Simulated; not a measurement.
Computed order of ionisation of oganesson. At each step one electron was removed from each of the four highest sub-shells of the ion before, moves of one valence electron (up to charge 6) and the configuration listed by NIST were tried, and the lowest configuration was kept. Code: a radial shooting solver on a logarithmic mesh with Libxc functionals. Model: Dirac Kohn-Sham, BLYP, spin-unpolarised, spherical densities, finite nucleus; Fermi nuclear charge, rms radius of each element as measured or else 0.836 A^(1/3) + 0.57 fm. Sub-shells are occupied by j as written (lower j first in brackets).

| species | lowest configuration found | margin to the next tried (eV) | IE (eV) |
|---|---|---|---|
| Og | [Rn] 5f14 6d10 7s2 7p6 | - | 8.801 |
| Og+ | [Rn] 5f14 6d10 7s2 7p(1/2: 2, 3/2: 3) | 10.023 | 16.236 |
| Og2+ | [Rn] 5f14 6d10 7s2 7p(1/2: 2, 3/2: 2) | 10.800 | 24.345 |
| Og3+ | [Rn] 5f14 6d10 7s2 7p(1/2: 2, 3/2: 1) | 11.638 | 32.994 |
| Og4+ | [Rn] 5f14 6d10 7s2 7p(1/2: 2, 3/2: 0) | 12.518 | 55.530 |
| Og5+ | [Rn] 5f14 6d10 7s2 7p(1/2: 1, 3/2: 0) | 13.867 | 67.219 |
| Og6+ | [Rn] 5f14 6d10 7s2 | 14.336 | 94.086 |
| Og7+ | [Rn] 5f14 6d10 7s1 | 9.723 | 107.47 |
| Og8+ | [Rn] 5f14 6d10 | 11.001 | 133.49 |
| Og9+ | [Rn] 5f14 6d(3/2: 4, 5/2: 5) | 8.033 | 150.91 |
| Og10+ | [Rn] 5f14 6d(3/2: 4, 5/2: 4) | 8.354 | 168.75 |
| Og11+ | [Rn] 5f14 6d(3/2: 4, 5/2: 3) | 8.681 | 186.99 |
| Og12+ | [Rn] 5f14 6d(3/2: 4, 5/2: 2) | 9.012 | 205.61 |
| Og13+ | [Rn] 5f14 6d(3/2: 4, 5/2: 1) | 9.348 | 224.60 |

Spin polarisation and multiplet splitting are left out, so open shells lie too high by an amount that depends on their filling.

Cost: 15 timed runs behind this took 0.15 to 2.5 s of wall time each (median 0.16 s), on one thread (processor not recorded).
